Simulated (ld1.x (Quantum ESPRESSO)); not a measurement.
## How hard is this lanthanum (La) RRKJ potential?

lanthanum, norm-conserving RRKJ (Kleinman–Bylander form), made with ld1.x (Quantum ESPRESSO) 7.5 (PBE, scalar-relativistic). Core [Kr] 4d10, reference 4f0 5s2 5p6 5d1 6s1.5 6p0.5. Waves: 5p (bound): rc 3.00 bohr; 5d (bound): rc 2.65 bohr; 4f (bound, empty): rc 1.55 bohr; 5s (bound): rc 2.25 bohr. Local part: the s channel. Core correction: none. rho0 = 0.02.

Occupied shells without a wave of their own: 6p, 6s. They enter only through the test configuration that unscreens the potential.

The pseudo-atom Hamiltonian at the reference potential is diagonalised in spherical Bessel functions j_l(qr) that vanish at 20 bohr, with q² up to the cutoff. All-electron valence levels (Ry): 5p -1.6873, 6p -0.1187, 5d -0.2600, 4f -0.3607, 5s -2.9024, 6s -0.2935.

Q: How do the lowest levels (Ry) of each channel move with the cutoff, and are there ghosts?

A:

```csv
cutoff (Ry),p #1,p #2,d #1,d #2,f #1,s #1,s #2,Σ f·Δε (mRy)
8,-1.6692,-0.1187,-0.2481,0.0250,0.0748,-2.8129,-0.3195,316.8
12,-1.6871,-0.1199,-0.2593,0.0242,0.0747,-2.8802,-0.3245,55.7
15,-1.6873,-0.1203,-0.2594,0.0242,0.0747,-2.8927,-0.3273,24.9
21,-1.6873,-0.1208,-0.2599,0.0241,0.0747,-2.8960,-0.3298,14.0
25,-1.6873,-0.1210,-0.2600,0.0241,0.0747,-2.8975,-0.3298,10.7
35,-1.6873,-0.1210,-0.2600,0.0241,0.0746,-2.9020,-0.3301,1.3
40,-1.6873,-0.1210,-0.2600,0.0241,0.0746,-2.9022,-0.3303,0.6
50,-1.6873,-0.1210,-0.2600,0.0241,0.0741,-2.9023,-0.3303,0.3
400,-1.6873,-0.1210,-0.2600,0.0241,-0.3607,-2.9024,-0.3304,0.0
```

Result: no extra level below or beside the all-electron valence levels (p, d, f, s tested); 10 mRy is reached at 30 Ry and 1 mRy at 40 Ry.

The cutoffs count occupied waves only; the empty 4f level needs 90 Ry at the loose tolerance. The potential misses its own reference levels by up to 0.5 eV. Its largest configuration-test error is -1900 meV.

The calculation behind this needed 1.6 s of wall time on one thread (processor not recorded).
